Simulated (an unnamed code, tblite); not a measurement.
Species of one formula, C6H14Zn (singlet), each relaxed with r2SCAN-D4/def2-SVP in the unnamed code.

The xTB rows come from tblite. B3LYP takes the VWN-RPA correlation. Correlated methods freeze 15 core orbitals.

Other spin states weren't relaxed.

A: Zn(iPr)2 (C₆H₁₄Zn)

B: ZnMeNp (C6H14Zn)

C: Zn(nPr)2 (C6H14Zn)

Problem. Estimate their order by electronic energy at RPA@PBE/def2-TZVP, counted from the lowest.

Solution. B (0.0) < C (38.3) < A (57.3), in kJ/mol.

Problem. Do the other levels pick the same lowest one?

Solution. All that were run do. Energies above each level's lowest (kJ/mol):

| level | A | B | C |
| --- | --- | --- | --- |
| GFN1-xTB | 56.1 | 0.0 | 40.0 |
| GFN2-xTB | 56.2 | 0.0 | 46.1 |
| HF/def2-TZVP | 47.0 | 0.0 | 15.6 |
| PBE-D4/def2-SVP | 42.2 | 0.0 | 27.9 |
| PBE-D4/def2-TZVP | 47.6 | 0.0 | 29.2 |
| r2SCAN-D4/def2-TZVP | 55.8 | 0.0 | 35.6 |
| r2SCANh-D4/def2-TZVP | 56.7 | 0.0 | 35.5 |
| B3LYP-D4/def2-TZVP | 49.5 | 0.0 | 29.6 |
| PBE0-D4/def2-SVP | 46.6 | 0.0 | 29.4 |
| PBE0-D4/def2-TZVP | 52.1 | 0.0 | 30.8 |
| r2SCAN0-D4/def2-TZVP | 57.9 | 0.0 | 35.3 |
| RPA@PBE/def2-TZVP | 57.3 | 0.0 | 38.3 |
| MP2/def2-TZVP | 64.3 | 0.0 | 44.1 |
Point groups (tolerance 0.1 Å): A C2h, B not assigned, C C2h.

The unnamed code was a development build.
